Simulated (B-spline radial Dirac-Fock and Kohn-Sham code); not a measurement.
# Magnetic form factor of the 5f shell of Np⁺

System: the Np⁺ ion, [Rn] 5f2 6d3 7s1 (an excited configuration).

Calculated with a radial B-spline solver, using Dirac-Fock densities. ⟨j_K⟩ is the integral of the 5f radial density with the spherical Bessel function j_K(4πsr), s = sin θ/λ.

```csv
s (Å⁻¹),⟨j0⟩,⟨j2⟩,⟨j4⟩,⟨j6⟩
0,1.0000,0.0000,0.0000,0.0000
0.05,0.9662,0.0134,0.0001,0.0000
0.1,0.8723,0.0494,0.0012,0.0000
0.15,0.7375,0.0974,0.0053,0.0002
0.2,0.5853,0.1455,0.0138,0.0010
0.25,0.4359,0.1842,0.0268,0.0029
0.3,0.3033,0.2088,0.0428,0.0063
0.35,0.1946,0.2183,0.0600,0.0113
0.4,0.1113,0.2145,0.0764,0.0179
0.45,0.0517,0.2005,0.0904,0.0255
0.5,0.0123,0.1796,0.1009,0.0336
0.6,-0.0226,0.1294,0.1105,0.0492
0.7,-0.0234,0.0814,0.1065,0.0610
0.8,-0.0108,0.0439,0.0934,0.0675
0.9,0.0038,0.0186,0.0759,0.0686
1,0.0152,0.0038,0.0577,0.0654
1.1,0.0222,-0.0031,0.0411,0.0591
1.2,0.0250,-0.0048,0.0272,0.0511
1.4,0.0224,-0.0007,0.0088,0.0341
1.6,0.0152,0.0055,0.0005,0.0196
```

Radial moments of the shell: ⟨r²⟩ = 1.872, ⟨r⁴⟩ = 6.719, ⟨r⁶⟩ = 44.10 in powers of bohr.
